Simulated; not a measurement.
PBE against B3LYP (VWN5) for H6S2Si2 (SMILES S[SiH2][SiH2]S), multiplicity 1. Each level is taken at its own relaxed geometries (where no basis is named, def2-TZVP; DFT functionals carry a dispersion term only where D3 is named).

The structure compared is the lowest at B3LYP (VWN5) among those that both levels reach and that pass the checks made (modes over 15 cm⁻¹, clear bonding, no singlet with degenerate open orbitals and, where defined, T1 under 0.022 for singlets or 0.03 for open shells and <S²> within 0.1 of the pure value). Its geometry at B3LYP (VWN5):

```xyz
10

S      1.5519     0.4588    -2.0117
Si     0.6238    -0.9624    -0.6826
Si    -0.1439     0.1236     1.2587
S     -1.5009     1.7258     0.7285
H      0.5678     1.3713    -1.9030
H      1.6790    -1.9611    -0.3859
H     -0.5141    -1.6652    -1.3311
H      0.9656     0.8114     1.9575
H     -0.7960    -0.8298     2.1926
H     -2.4329     0.9275     0.1770
```
Charge 0, spin multiplicity 1.

| quantity | PBE | B3LYP (VWN5) | PBE − B3LYP (VWN5) |
|---|---|---|---|
| S[SiH2][SiH2]S (C1) above S[SiH2][SiH2]S (C1) [another conformation, H–S–Si–Si torsions 51/166° against 46/63°] (kcal/mol) | 0.9 | 0.7 | +0.2 |
| S[SiH2][SiH2]S (C2) above S[SiH2][SiH2]S (C1) [another conformation or arrangement] (kcal/mol) | 1.1 | 0.8 | +0.3 |
| S[SiH2][SiH2]S (C2) above S[SiH2][SiH2]S (C1) [another conformation, H–S–Si–Si torsions 179° against 46/63°] (kcal/mol) | 1.8 | 1.3 | +0.5 |
| S[SiH2][SiH2]S (Ci) above S[SiH2][SiH2]S (C1) [another conformation, S–Si–Si–S torsions 180° against 56°] (kcal/mol) | 0.5 | 0.1 | +0.4 |
| mean Si–H bond (Å) | 1.497 | 1.484 | +0.013 |
| mean Si–Si bond (Å) | 2.352 | 2.353 | -0.001 |
| mean S–H bond (Å) | 1.358 | 1.346 | +0.012 |
| mean S–Si bond (Å) | 2.161 | 2.161 | 0.000 |
| highest mode (cm⁻¹) | 2610 | 2663 | -53 |
| harmonic zero-point energy (kcal/mol) | 32.58 | 33.57 | -1.00 |

Energy differences are electronic, without zero-point terms. The ab initio and DFT runs are restricted. Only some starts were tried; other isomers or loose complexes may lie lower. Modes are matched by rank, not by symmetry. 

B3LYP (VWN5) is itself an approximate functional, so these are differences between two approximations. Differences are taken before rounding.
Bonds are judged by distance (1.2 times the sum of covalent radii, 1.32 for bridging hydrogen, 1.5 where pieces are held stiffly; atoms across a flat four-ring of two O, N, S or halogen bridges, and doubly bridged s-block atoms, are not joined).
